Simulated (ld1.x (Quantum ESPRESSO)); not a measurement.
## PBE ultrasoft dataset for Ga (Z = 31), scalar-relativistic all-electron reference.

The input file (ld1.x (Quantum ESPRESSO) 7.5):

```
&input
   title='Ga', zed=31., rel=1, dft='PBE', iswitch=3,
   config='[Ar] 3d10 4s2 4p1',
   nld=3, rlderiv=1.50, eminld=-13.0, emaxld=5.0, deld=0.04
 /
 &inputp
   pseudotype=3, tm=.true., lloc=-2, rcloc=0.80,
   nlcc=.true., new_core_ps=.true., rcore=0.60,
   which_augfun='PSQ', rmatch_augfun=0.85,
   file_pseudopw='Ga.UPF', file_wfcaegen='ae.wfc', file_wfcncgen='nc.wfc', file_beta='beta', file_chi='chi', file_wfcusgen='us.wfc'
 /
6
3S  1  0   2.00   0.00  0.90  1.00  0.0
4S  2  0   2.00   0.00  0.90  1.00  0.0
3P  2  1   6.00   0.00  0.95  1.00  0.0
4P  3  1   1.00   0.00  0.95  1.00  0.0
3D  3  2  10.00   0.00  1.00  1.35  0.0
3D  3  2   0.00   0.70  1.00  1.35  0.0
 &test
   configts(1)='3s2 3p6 3d10 4s2 4p1'
 /
```

Command:

```bash
ld1.x < Ga.in > Ga.out
```

Resulting log (shortened: banner, matrices, multipoles, cross overlaps and the repeated all-electron block are left out):

```
Program LD1 v.7.5
     --------------------------- All-electron run ----------------------------

     Ga
     scalar relativistic calculation

     atomic number is 31.00
     dft =PBE   lsd =0 sic =0 latt =0  beta=0.20 tr2=1.0E-14
     Exchange-correlation= PBE
                           (   1   4   3   4   0   0   0)
     mesh =1205 r(mesh) = 101.09016 a.u. xmin = -7.00 dx = 0.01250
     1 Ry =  13.60569312 eV, c = 137.03599908

     n l     nl                  e(Ry)          e(Ha)          e(eV)
     1 0     1S 1( 2.00)      -751.8885      -375.9443    -10229.9645
     2 0     2S 1( 2.00)       -92.7792       -46.3896     -1262.3250
     2 1     2P 1( 6.00)       -80.7630       -40.3815     -1098.8366
     3 0     3S 1( 2.00)       -10.8870        -5.4435      -148.1258
     3 1     3P 1( 6.00)        -7.2660        -3.6330       -98.8592
     3 2     3D 1(10.00)        -1.4078        -0.7039       -19.1544
     4 0     4S 1( 2.00)        -0.6577        -0.3288        -8.9483
     4 1     4P 1( 1.00)        -0.1896        -0.0948        -2.5791

     final scf error:  1.8E-15 reached in  28 iterations

     Etot =   -3887.879138 Ry,   -1943.939569 Ha,  -52897.290452 eV

     Ekin =    3953.977613 Ry,    1976.988806 Ha,   53796.606017 eV
     Encl =   -9369.232565 Ry,   -4684.616282 Ha, -127474.903073 eV
     Eh   =    1678.315257 Ry,     839.157629 Ha,   22834.642352 eV
     Exc  =    -150.939443 Ry,     -75.469722 Ha,   -2053.635748 eV

     normalization and overlap integrals

     s(1S/1S) =  1.000000  <r> =   0.0486  <r2> =    0.0032  r(max) =   0.0319
     s(2S/2S) =  1.000000  <r> =   0.2178  <r2> =    0.0560  r(max) =   0.1833
     s(2P/2P) =  1.000000  <r> =   0.1907  <r2> =    0.0446  r(max) =   0.1464
     s(3S/3S) =  1.000000  <r> =   0.6518  <r2> =    0.4906  r(max) =   0.5647
     s(3P/3P) =  1.000000  <r> =   0.6791  <r2> =    0.5442  r(max) =   0.5647
     s(3D/3D) =  1.000000  <r> =   0.8106  <r2> =    0.8629  r(max) =   0.5305
     s(4S/4S) =  1.000000  <r> =   2.3423  <r2> =    6.3902  r(max) =   1.8984
     s(4P/4P) =  1.000000  <r> =   3.4262  <r2> =   14.2371  r(max) =   2.5307

     ------------------------ End of All-electron run ------------------------

     --------------------- Generating US pseudopotential ---------------------

      Generating local potential from pseudized AE potential:
      Matching radius rcloc =   0.8000
      Enforcing V''(0)=0 (lloc=-2)

      Local pseudo, rcloc= 0.791 Estimated cut-off energy=    50.18 Ry

      Computing core charge for nlcc:

       r > 0.60 : true rho core
      Core charge pseudized with two Bessel functions
      Integrated core pseudo-charge :   0.76
      Wfc-us  3S rcutus= 0.991  Estimated cut-off energy=    53.99 Ry
      Wfc-us  4S rcutus= 0.991  Estimated cut-off energy=   107.36 Ry
      Wfc-us  3P rcutus= 0.991  Estimated cut-off energy=    84.19 Ry
      Wfc-us  4P rcutus= 0.991  Estimated cut-off energy=   149.07 Ry
      Wfc-us  3D rcutus= 1.338  Estimated cut-off energy=    65.77 Ry
      Wfc-us  3D rcutus= 1.338  Estimated cut-off energy=   113.79 Ry

     Q pseudized with Bessel functions
     Expected ecutrho=     533.3573 due to l1=  2   l2=  2

     ------------------- End of pseudopotential generation -------------------

     Computing logarithmic derivative in   1.50649
     Computing logarithmic derivative in   1.50649
     Computing the partial wave expansion
     R is outside the sphere for l=    0 j= 0.00
     R is outside the sphere for l=    0 j= 0.00
     R is outside the sphere for l=    1 j= 0.00
     R is outside the sphere for l=    1 j= 0.00
     R is outside the sphere for l=    2 j= 0.00
     R is outside the sphere for l=    2 j= 0.00

     ---------------------- Testing the pseudopotential ----------------------

     Ga
     scalar relativistic calculation

     atomic number is 31.00   valence charge is 21.00
     dft =PBE   lsd =0 sic =0 latt =0  beta=0.20 tr2=1.0E-14
     mesh =1205 r(mesh) = 101.09016 xmin = -7.00 dx = 0.01250

     n l     nl             e AE (Ry)        e PS (Ry)    De AE-PS (Ry)
     1 0     3S   1( 2.00)      -10.88704      -10.88689       -0.00016
     2 1     3P   1( 6.00)       -7.26602       -7.26588       -0.00013
     3 2     3D   1(10.00)       -1.40782       -1.40770       -0.00012
     2 0     4S   1( 2.00)       -0.65769       -0.65765       -0.00004
     3 1     4P   1( 1.00)       -0.18956       -0.18954       -0.00002

     eps = 7.4E-15  iter =  9

     Etot =   -3887.879138 Ry,   -1943.939569 Ha,  -52897.290452 eV
     Etotps =  -521.690310 Ry,    -260.845155 Ha,   -7097.958263 eV

     Ekin =     130.558837 Ry,      65.279419 Ha,    1776.343473 eV
     Encl =   -1146.472783 Ry,    -573.236392 Ha,  -15598.556861 eV
     Ehrt =     452.126187 Ry,     226.063093 Ha,    6151.490149 eV
     Ecxc =     -48.621612 Ry,     -24.310806 Ha,    -661.530731 eV
     (Ecc =      -1.633747 Ry,      -0.816874 Ha,     -22.228261 eV)
     Epseu=      90.719061 Ry,      45.359531 Ha,    1234.295706 eV

     ---------------------- End of pseudopotential test ----------------------
```

The ghost test of this file was not conclusive. Its overlap operator is not positive definite in a basis up to 400 Ry (lowest eigenvalue s -0.03), so the file is unfit for use: the generalised eigenproblem breaks down once the basis is large enough, and its test numbers describe a broken file.

Generation and configuration tests took about 1.6 s on one core of a shared server CPU.

Transferability test of the new file with ld1.x, input:

```
&input
   title='Ga', zed=31., rel=1, dft='PBE', iswitch=2,
   config='[Ar] 3d10 4s2 4p1'
 /
 &test
   file_pseudo='Ga.UPF', nconf=8,
   configts(1)='3s2 3p6 3d10 4s2 4p1',
   configts(2)='3s2 3p6 3d10 4s2 4p0',
   configts(3)='3s2 3p6 3d10 4s1 4p0',
   configts(4)='3s2 3p6 3d10 4s0 4p0',
   configts(5)='3s2 3p5 3d10 4s2 4p1',
   configts(6)='3s2 3p6 3d9 4s2 4p2',
   configts(7)='3s2 3p6 3d10 4s2 4p0.5',
   configts(8)='3s2 3p6 3d10 4s1 4p1'
 /
```

```bash
ld1.x < Ga.test.in > Ga.test.out
```

Pseudopotential blocks of its output, shortened (energy terms left out):

```
     ---------------------- Testing the pseudopotential ----------------------

     n l     nl             e AE (Ry)        e PS (Ry)    De AE-PS (Ry)
     1 0     3S   1( 2.00)      -10.88704      -10.88689       -0.00016
     2 1     3P   1( 6.00)       -7.26602       -7.26588       -0.00013
     3 2     3D   1(10.00)       -1.40782       -1.40770       -0.00012
     2 0     4S   1( 2.00)       -0.65769       -0.65765       -0.00004
     3 1     4P   1( 1.00)       -0.18956       -0.18954       -0.00002

     eps = 7.4E-15  iter =  9

     Etot =   -3887.879138 Ry,   -1943.939569 Ha,  -52897.290452 eV
     Etotps =  -521.690310 Ry,    -260.845155 Ha,   -7097.958263 eV

     ---------------------- End of pseudopotential test ----------------------

          ---------------------- Testing the pseudopotential ----------------------

     n l     nl             e AE (Ry)        e PS (Ry)    De AE-PS (Ry)
     1 0     3S   1( 2.00)      -11.49565      -11.49559       -0.00006
     2 1     3P   1( 6.00)       -7.87490       -7.87482       -0.00008
     3 2     3D   1(10.00)       -2.01549       -2.01558        0.00010
     2 0     4S   1( 2.00)       -1.20034       -1.20028       -0.00006
     3 1     4P   1( 0.00)       -0.66647       -0.66643       -0.00005

     eps = 1.8E-15  iter = 11

     Etot =   -3887.461073 Ry,   -1943.730537 Ha,  -52891.602393 eV
     Etotps =  -521.272228 Ry,    -260.636114 Ha,   -7092.269973 eV
     dEtot_ae =       0.418065 Ry
     dEtot_ps =       0.418082 Ry,   Delta E=      -0.000017 Ry

     ---------------------- End of pseudopotential test ----------------------

          ---------------------- Testing the pseudopotential ----------------------

     n l     nl             e AE (Ry)        e PS (Ry)    De AE-PS (Ry)
     1 0     3S   1( 2.00)      -12.38148      -12.38567        0.00419
     2 1     3P   1( 6.00)       -8.76072       -8.76454        0.00382
     3 2     3D   1(10.00)       -2.89274       -2.89673        0.00400
     2 0     4S   1( 1.00)       -1.91606       -1.91624        0.00018
     3 1     4P   1( 0.00)       -1.30377       -1.30383        0.00006

     eps = 2.0E-15  iter = 17

     Etot =   -3885.908206 Ry,   -1942.954103 Ha,  -52870.474558 eV
     Etotps =  -519.719176 Ry,    -259.859588 Ha,   -7071.139623 eV
     dEtot_ae =       1.970932 Ry
     dEtot_ps =       1.971134 Ry,   Delta E=      -0.000202 Ry

     ---------------------- End of pseudopotential test ----------------------
```

The test run then stopped with an error in chargeps: “negative rho”.
